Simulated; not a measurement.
C₄H₁₁NSi, SMILES `C=CCN(C)[SiH3]`, relaxed with RKS PBE-D4/def2-SVP in the Gaussian-basis code of the program from a rough embedded geometry. The force threshold is 0.03 eV/Å; the program also tests the step.

The species carries charge 0 and has multiplicity 1.

Start:

```xyz
17

C    -2.069   -1.501   -1.141
C    -0.752   -1.170   -1.112
C    -0.052   -0.839    0.142
N     0.664    0.418    0.181
C    -0.363    1.533    0.079
Si    2.120    0.683    1.010
H    -2.678   -1.560   -0.305
H    -2.471   -1.762   -2.142
H    -0.107   -1.116   -2.000
H     0.699   -1.636    0.337
H    -0.716   -0.863    1.034
H    -0.887    1.617    1.044
H     0.139    2.518   -0.158
H    -1.052    1.440   -0.755
H     1.741    0.693    2.460
H     3.064   -0.431    0.701
H     2.719    1.976    0.626
```

```csv
step,energy (eV),largest force (eV/Å),largest move (Å)
1,-13675.3944,3.319,0.000
2,-13675.8270,1.105,0.174
3,-13675.8810,0.518,0.125
4 (rejected),-13675.8774,0.386,0.200
5,-13675.8929,0.190,0.100
6,-13675.9080,0.099,0.100
7,-13675.9098,0.125,0.064
8 (rejected),-13675.9039,0.498,0.046
9,-13675.9125,0.054,0.022
10,-13675.9131,0.055,0.021
11,-13675.9137,0.031,0.035
12,-13675.9140,0.048,0.054
13,-13675.9142,0.046,0.041
14,-13675.9144,0.021,0.015
```

End:

```xyz
17

C    -2.006   -1.524   -1.271
C    -0.717   -1.195   -1.079
C    -0.102   -0.861    0.258
N     0.535    0.453    0.266
C    -0.384    1.574    0.143
Si    2.120    0.683    0.972
H    -2.718   -1.567   -0.427
H    -2.399   -1.770   -2.270
H    -0.025   -1.140   -1.940
H     0.675   -1.624    0.492
H    -0.881   -0.951    1.058
H    -1.068    1.677    1.022
H     0.178    2.524    0.040
H    -1.026    1.464   -0.759
H     2.153    0.834    2.482
H     2.955   -0.517    0.620
H     2.710    1.941    0.393
```

It took 32 s on 4 threads of an Arm Neoverse V1 on a shared host, with 0.2 GiB of host memory at the peak.
